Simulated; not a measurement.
The zirconium ion Zr2+, 38 electrons, occupied as [Kr] 4d2.

Method: scalar-relativistic Kohn-Sham, r2SCAN, spin-polarised, spherical densities, finite nucleus; open shells are filled with parallel spins first (spin-orbit coupling, left out, can overturn this in heavy ions); meta-GGA in the generalised Kohn-Sham scheme; Fermi nuclear charge, rms radius 4.2694 fm; computed with a radial shooting solver on a logarithmic mesh with Libxc functionals.

Energy parts (eV):
| part | energy |
|---|---|
| total | -97915.961 |
| kinetic | 100681.795 |
| electron-nucleus | -235210.326 |
| Hartree | 39716.202 |
| exchange-correlation | -3103.632 |

Orbitals (lengths in bohr, moments of r in powers of bohr; <r^-3> diverges for s and p1/2):
orbital  occ.  eigenvalue (eV)  <r^-3>
1s down     1        -17880.57       -
1s up       1        -17880.55       -
2s up       1        -2501.499       -
2s down     1        -2501.251       -
2p up       3        -2229.836    2154
2p down     3        -2229.664    2154
3s up       1        -427.1792       -
3s down     1        -427.0920       -
3p up       3        -337.7596   347.1
3p down     3        -337.6498   346.9
3d up       5        -191.5313   44.95
3d down     5        -191.3251   44.93
4s up       1         -71.0452       -
4s down     1         -69.7106       -
4p up       3         -48.4426   43.96
4p down     3         -46.8146   45.32
4d up       2         -17.7812   2.919
4d down     0         -15.2990   3.159

The highest occupied level is 4d up at -17.781 eV. The spin density at the nucleus is -2.017 e/bohr^3 (1s 0.025, 2s -0.459, 3s 0.377, 4s -1.960).

Time and hardware: the run behind this took 0.15 s (wall time) on one thread (processor not recorded).
